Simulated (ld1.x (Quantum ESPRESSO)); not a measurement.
# Building the PAW potential for plutonium (Pu) (revPBE, scalar-relativistic).

The input file (ld1.x (Quantum ESPRESSO) 7.5):

```
&input
   title='Pu', zed=94., rel=1, dft='REVPBE', iswitch=3,
   config='[Rn] 5f6 6d0 7s2 7p0',
   nld=4, rlderiv=5.00, eminld=-4.0, emaxld=5.0, deld=0.02
 /
 &inputp
   pseudotype=3, lpaw=.true., tm=.true., lloc=-1, rcloc=4.40,
   nlcc=.false.,
   which_augfun='PSQ', rmatch_augfun_nc=.true.,
   file_pseudopw='Pu.UPF', file_wfcaegen='ae.wfc', file_wfcncgen='nc.wfc', file_beta='beta', file_chi='chi', file_wfcusgen='us.wfc'
 /
8
7S  1  0   2.00   0.00  2.70  3.15  0.0
7S  1  0   0.00   3.65  2.70  3.15  0.0
6P  2  1   6.00   0.00  2.40  2.55  0.0
7P  3  1   0.00   0.00  2.40  2.55  0.0
6D  3  2   0.00   0.00  3.50  4.60  0.0
6D  3  2   0.00   1.65  3.50  4.60  0.0
5F  4  3   6.00   0.00  0.80  1.10  0.0
5F  4  3   0.00   2.45  0.80  1.10  0.0
 &test
   configts(1)='5f6 6p6 6d0 7s2 7p0'
 /
```

Command:

```bash
ld1.x < Pu.in > Pu.out
```

The program printed (shortened: banner, matrices, multipoles, cross overlaps and the repeated all-electron block are left out):

```
[... start of the log left out ...]
     ------------------------ End of All-electron run ------------------------

     --------------------- Generating PAW atomic setup --------------------

      Generating local potential from pseudized AE potential:
      Matching radius rcloc =   4.4000

      Local pseudo, rcloc= 4.400 Estimated cut-off energy=     3.29 Ry

      Computing core charge for PAW:

       r > 1.09 : true rho core
       r < 1.09 : rho core = a sin(br)/r    a=  23.29  b=   2.41

      Integrated core pseudo-charge :  15.03
      Wfc-us  7S rcutus= 3.179  Estimated cut-off energy=    12.03 Ry
      Wfc-us  7S rcutus= 3.179  Estimated cut-off energy=    10.41 Ry
      Wfc-us  6P rcutus= 2.539  Estimated cut-off energy=    13.09 Ry
      Wfc-us  7P rcutus= 2.539  Estimated cut-off energy=    23.12 Ry
      Wfc-us  6D rcutus= 4.626  Estimated cut-off energy=     5.41 Ry
      Wfc-us  6D rcutus= 4.626  Estimated cut-off energy=     6.64 Ry
      Wfc-us  5F rcutus= 1.113  Estimated cut-off energy=   124.15 Ry
      Wfc-us  5F rcutus= 1.113  Estimated cut-off energy=   131.27 Ry

     Required augmentation: PSQ   radius:    4.600000
      Problem with multipole  2  0:  6  2 l3=  2     -0.0000104

     Q pseudized with Bessel functions
     Expected ecutrho=    1002.0329 due to l1=  3   l2=  3

 %%%%%%%%%%%%%%%%%%%%%%%%%%%%%%%%%%%%%%%%%%%%%%%%%%%%%%%%%%%%%%%%%%%%%%%%%%%%%%
     Error in routine new_paw_hamiltonian (1):
     negative rho
 %%%%%%%%%%%%%%%%%%%%%%%%%%%%%%%%%%%%%%%%%%%%%%%%%%%%%%%%%%%%%%%%%%%%%%%%%%%%%%

     stopping ...
```

The run stopped because the spherical valence density built from the smooth waves and the augmentation charge turned negative at some radius.

The run took about 0.83 s on one core of a shared server CPU.
